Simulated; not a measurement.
Species: Ti II. Configuration: [Ar] 3d2 5s1 (not the ground configuration).

Method: non-relativistic Kohn-Sham, revPBE, spin-polarised, spherical densities, point nucleus; open shells are filled with parallel spins first; computed with a radial shooting solver on a logarithmic mesh with Libxc functionals.

Energy parts (eV):
part                      energy
total                 -23094.789
kinetic                23074.430
electron-nucleus      -54475.228
Hartree                 9438.421
exchange-correlation   -1132.412

Orbitals (lengths in bohr, moments of r in powers of bohr; r(90%) holds 90 % of the orbital's charge):
| orbital | occ. | eigenvalue (eV) | <1/r> | <r^2> | r(90%) |
|---|---|---|---|---|---|
| 1s down | 1 | -4848.336 | 21.53 | 0.006606 | 0.125 |
| 1s up | 1 | -4848.329 | 21.53 | 0.006606 | 0.125 |
| 2s up | 1 | -542.1997 | 4.493 | 0.1268 | 0.509 |
| 2s down | 1 | -541.5983 | 4.497 | 0.1266 | 0.508 |
| 2p up | 3 | -454.5220 | 4.428 | 0.1044 | 0.478 |
| 2p down | 3 | -454.0660 | 4.432 | 0.1041 | 0.477 |
| 3s up | 1 | -73.7791 | 1.381 | 1.186 | 1.52 |
| 3s down | 1 | -71.8390 | 1.381 | 1.185 | 1.52 |
| 3p up | 3 | -50.7144 | 1.259 | 1.387 | 1.67 |
| 3p down | 3 | -48.7694 | 1.258 | 1.390 | 1.67 |
| 3d up | 2 | -15.8439 | 0.9289 | 2.574 | 2.42 |
| 3d down | 0 | -14.0047 | 0.9155 | 2.721 | 2.50 |
| 4s up | 0 | -12.6173 | 0.4401 | 10.35 | 4.47 |
| 4p up | 0 | -8.4599 | 0.3477 | 16.81 | 5.85 |
| 5s up | 1 | -5.0926 | 0.1910 | 51.08 | 9.44 |

The highest occupied level is 5s up at -5.093 eV. The configuration is held as typed, so some empty levels lie below it. The density falls to 0.001 e/bohr^3 at r = 3.19 bohr. Summed over all electrons, <r^2> = 67.82 bohr^2, which gives a Langevin (diamagnetic) susceptibility term of -53.7 x 10^-6 cm^3/mol. Spin moment in Bohr magnetons: 3. The electron density at the nucleus is 7141 e/bohr^3. Virial ratio -V/T = 2.00088.

The calculation behind this needed 0.23 s on one thread (processor not recorded).
